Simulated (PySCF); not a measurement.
**²⁹Si chemical shifts**

[PySCF 2.14: geometry from GFN2-xTB; σ from GIAO-PBE0/pcSseg-1; a single conformation; non-relativistic Hamiltonian; no solvent; averaged over atoms made equivalent by symmetry, fast rotation or ring inversion]

Shieldings were converted by a linear fit to measured shifts: ²⁹Si (scatter 8.9 ppm rms, 25.8 ppm with the 6 outliers that the fit left out vs TMS, solution or neat liquid). A few per cent of atoms miss by over 2 rms, more outside the fitted compound classes.

(1) Give the ²⁹Si shifts of `CO[SiH2]O[SiH2][SiH2]Cl`, `[SiH3]O[SiH2]OC[SiH2]Cl`, `CC[SiH2]O/C([SiH3])=C/[SiH2]F`.

(2) Order these by ²⁹Si shift, lowest first.
A. CC(C)/C(F)=P\C[SiH3]
B. FC1=C/C/C=C\[SiH2]/C=C\1
C. CCO[Si](O)(O)S

Answers

(1) 
```csv
compound,environment,δ (ppm)
[CH3:1][O:2][SiH2:3][O:4][SiH2:5][SiH2:6][Cl:7],"Si3: silicon bonded to 2 O, 2 H",-35.0
[CH3:1][O:2][SiH2:3][O:4][SiH2:5][SiH2:6][Cl:7],"Si5: silicon bonded to O, Si, 2 H",-36.1
[CH3:1][O:2][SiH2:3][O:4][SiH2:5][SiH2:6][Cl:7],"Si6: silicon bonded to Cl, Si, 2 H",-44.6
[SiH3:1][O:2][SiH2:3][O:4][CH2:5][SiH2:6][Cl:7],"Si6: silicon bonded to C, Cl, 2 H",-26.5
[SiH3:1][O:2][SiH2:3][O:4][CH2:5][SiH2:6][Cl:7],"Si3: silicon bonded to 2 O, 2 H",-40.4
[SiH3:1][O:2][SiH2:3][O:4][CH2:5][SiH2:6][Cl:7],"Si1: silicon bonded to O, 3 H",-45.9
[CH3:1][CH2:2][SiH2:3][O:4]/[C:5]([SiH3:6])=[CH:7]/[SiH2:8][F:9],"Si8: silicon bonded to C, F, 2 H",-12.7
[CH3:1][CH2:2][SiH2:3][O:4]/[C:5]([SiH3:6])=[CH:7]/[SiH2:8][F:9],"Si3: silicon bonded to C, O, 2 H",-27.2
[CH3:1][CH2:2][SiH2:3][O:4]/[C:5]([SiH3:6])=[CH:7]/[SiH2:8][F:9],"Si6: silicon bonded to C, 3 H",-73.6
```

(2) A (-66.7 ppm, silicon bonded to C, 3 H), B (-58.5 ppm, silicon bonded to 2 C, 2 H, in a 8-membered ring), C (-48.9 ppm, silicon bonded to 3 O, S).

Cost: 6 timed runs behind this (PBE0/pcSseg-1 NMR shielding; inputs of 15 to 22 atoms) took 36 to 71 s of wall time each (median 50 s), on one thread of various Arm Neoverse and Intel Xeon processors. The hosts were shared with other jobs, which can slow a run.
